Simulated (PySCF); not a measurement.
O$_{2}$Zr, charge +1, doublet, geometry from GFN2-xTB (such geometries of metal compounds can be far from the true shape) (the multiplicity is a formal guess) (all electrons, no relativity); TPSS/3-21G (PySCF).

A correct input:

PySCF was given this input:
```python
from pyscf import gto, scf, dft

mol = gto.M(
    atom='''
Zr   -0.15826003   -0.17493685   -0.22637589
O     1.46587311    0.63453628   -0.33464232
O    -0.67457295    0.24014796    1.46652175
''',
    basis='3-21g',
    charge=1,
    spin=1,
    verbose=3,
)

mf = dft.UKS(mol)
mf.xc = 'tpss'
mf.kernel()
```

It converges to -3673.40977 Eh.

Edit:
```diff
 ''',
-    basis='3-21g',
+    basis='6-311g**',
     charge=1,
```

Question: What happens when this is run?

Answer: 6-311G** has no functions for one of the elements. The run stops with an error: `pyscf.lib.exceptions.BasisNotFoundError: Basis set not found for Zr in 6-311g**`.

Edit:
```diff
 mf = dft.UKS(mol)
-mf.xc = 'tpss'
+mf.XC = 'tpss'
 mf.kernel()
```

Question: What does the program do after this edit?

Answer: The functional was set on a name that is no attribute, so the default LDA ran. The run ends without an error, but with the wrong result: -3668.38350 Eh against -3673.40977 Eh for the correct input (5.03 Eh). Signs: functional in use LDA,VWN in place of tpss; <S^2> 0.77 in place of 0.78.

Edit:
```diff
     charge=1,
-    spin=1,
 )
```

Question: What happens when this is run?

Answer: spin was left out for an open shell. The run stops with an error: `RuntimeError: Electron number 55 and spin 0 are not consistent`.
